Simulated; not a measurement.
Reaction (cleavage of the Al–B bond): `CO[B](C)[AlH2]` + ethanol → `CC[O][AlH2]` + `CBOC`

Isolated molecules relaxed with PBE0-D4/def2-TZVP; ΔE leaves out vibrations. CBS: MP2 limit from def2 TZ/QZ plus the TZ coupled-cluster correction, frozen cores. Functionals use def2-TZVPP. Each species was taken in one conformer, which may not be the lowest.

`CO[B](C)[AlH2]`:

Cartesian coordinates in Å:
```
C -1.349 -0.130 -1.566
O -1.071 0.497 -0.341
B 0.030 0.251 0.410
C 0.144 1.069 1.748
Al 1.565 -1.170 -0.157
H -0.564 -0.847 -1.843
H -1.425 0.626 -2.351
H -2.299 -0.663 -1.494
H 1.058 1.675 1.749
H 0.237 0.398 2.610
H -0.709 1.732 1.915
H 2.867 -0.735 -0.976
H 1.516 -2.702 0.296
```

`CCO`:

Z-matrix (Å, degrees):
```
C
C 1 1.513
H 1 1.092 2 110.6
H 1 1.093 2 110.8 3 120.4
H 1 1.095 2 111.1 3 -120.1
O 2 1.413 1 112.9 3 56.8
H 2 1.099 1 110.2 3 -178.8
H 2 1.093 1 110.3 3 -60.9
H 6 0.961 2 108.2 1 58.8
```

`CC[O][AlH2]`:

Cartesian coordinates in Å:
```
C 0.909 -1.307 -0.365
C 0.203 -0.033 -0.772
O -0.905 0.212 0.052
Al -1.293 1.429 1.154
H 0.217 -2.151 -0.393
H 1.741 -1.518 -1.042
H 1.306 -1.224 0.650
H -0.148 -0.121 -1.807
H 0.910 0.809 -0.744
H -0.259 2.610 1.379
H -2.682 1.293 1.888
```

`CBOC`:

```xyz
11

C    -1.783   -0.623   -0.323
B    -0.249   -0.487   -0.067
O     0.294    0.737    0.084
C     1.672    0.925    0.320
H    -2.300    0.336   -0.370
H    -1.965   -1.169   -1.255
H    -2.243   -1.232    0.464
H     0.477   -1.450    0.002
H     2.088    1.545   -0.478
H     2.206   -0.029    0.353
H     1.803    1.447    1.270
```

| level | ΔE (eV) |
| --- | --- |
| PBE0-D4 | -1.79 |
| B2PLYP | -2.03 |
| r2SCAN | -1.94 |
| HF/def2-TZVPP | -2.13 |
| SCS-MP2/def2-TZVPP | -2.06 |
| MP2/def2-QZVPP | -2.05 |
| SCS-MP2/def2-QZVPP | -2.06 |
| CCSD/CBS(def2) | -1.97 |

(1) What does CCSD(T)/CBS give? (Best estimate.)

Largest T1 diagnostic among the species: 0.013.

## Answers

(1) Computed: -1.94 eV. The listed levels differ from it by 0.15, -0.09, 0.00, -0.19, -0.12, -0.11, -0.12, -0.03 eV.

In def2-TZVPP, CCSD(T) changes the Hartree–Fock value by +0.18 eV (the triples alone add +0.03 eV) and MP2 changes it by +0.08 eV. From PBE to PBE0 (25 % exact exchange), in def2-TZVPP and without D4, ΔE moves by −0.05 eV.

CCSD(T)/CBS has its own doubt, a few kJ/mol and more with outer-core shells, so smaller differences from it don't rank the levels.

Wall-clock times of runs on species here (9 to 13 atoms): PBE0-D4/def2-TZVPP single point (4 runs), 2.2 to 3.9 s each on 2 to 4 threads; PBE0-D4/def2-TZVP relaxation (4 runs), 14 to 45 s each on 2 to 4 threads; MP2/def2-QZVPP single point (4 runs), 15 to 39 s each on 2 to 4 threads; CCSD(T)/def2-TZVPP single point (4 runs), 30 s to 3.3 min each on 2 to 4 threads; PBE0-D4/def2-TZVP vibrational analysis (3 runs), 63 s to 3.3 min each on 2 threads. The processor was Arm Neoverse V1 (where recorded). Some hosts were shared, and the program was a development build.
